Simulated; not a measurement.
Lr III, configuration [Xe] 4f14 5d10 5f14 6s1.5 6p6 7s1 6f0.5 (fractional occupations, a model configuration). Calculated with a radial shooting solver on a logarithmic mesh with Libxc functionals: scalar-relativistic Kohn-Sham, PBE, spin-polarised, spherical densities, finite nucleus; open shells are filled with parallel spins first (spin-orbit coupling, left out, can overturn this in heavy ions); Fermi nuclear charge, rms radius 5.95 fm (estimated from 0.836 A^(1/3) + 0.57 fm).

Local quantities along the radius. ELF = 1/(1 + alpha^2) is the electron localisation function; alpha = (tau - tau_W)/tau_unif compares the Pauli kinetic energy density with that of the uniform gas (summed over spins); s = |grad rho|/(2 (3 pi^2)^(1/3) rho^(4/3)) is the reduced gradient; 4 pi r^2 rho is in e/bohr. tau is taken from the large components.

r (bohr),ELF,alpha,s,4 pi r^2 rho
0.0009512,1.000,0.01863,0.9746,38.81
0.001331,0.999,0.02363,0.8491,56.06
0.001863,0.999,0.03178,0.7635,78.25
0.002606,0.998,0.04623,0.7135,104.3
0.003647,0.994,0.07449,0.6970,130.4
0.005104,0.982,0.1368,0.7124,149.9
0.007085,0.925,0.2856,0.7503,155.1
0.009914,0.692,0.6676,0.7671,144.9
0.01387,0.374,1.293,0.6292,133.7
0.01941,0.396,1.235,0.3552,148.1
0.02717,0.670,0.7012,0.2924,190.4
0.03801,0.734,0.6027,0.4108,208.6
0.0532,0.447,1.113,0.4609,175.8
0.07444,0.422,1.169,0.2192,175.7
0.1042,0.697,0.6599,0.2857,206.1
0.1458,0.437,1.135,0.4282,153.7
0.204,0.475,1.052,0.1588,143.8
0.2854,0.702,0.6514,0.3629,141.1
0.3994,0.312,1.484,0.4960,68.04
0.5589,0.584,0.8442,0.2343,57.90
0.7821,0.561,0.8844,0.4346,42.80
1.094,0.454,1.097,0.5207,22.26
1.519,0.477,1.048,0.7561,10.15
2.126,0.242,1.772,1.298,2.868
2.975,0.190,2.064,1.630,0.7284
4.163,0.042,4.795,1.940,0.2338
5.825,0.009,10.43,1.753,0.1044
8.152,0.004,15.05,3.361,0.04026
11.41,0.000,48.00,10.39,0.005004

On this mesh the ELF has minima near r = 0.016, 0.063, 0.17, 0.40 bohr, which separate the shells, and maxima near 0.032 (0.74), 0.10 (0.70), 0.29 (0.70), 0.66 (0.64), 1.3 (0.48), 3.0 (0.19).

Time and hardware: the calculation behind this took 3.2 s of wall time on one thread (processor not recorded).
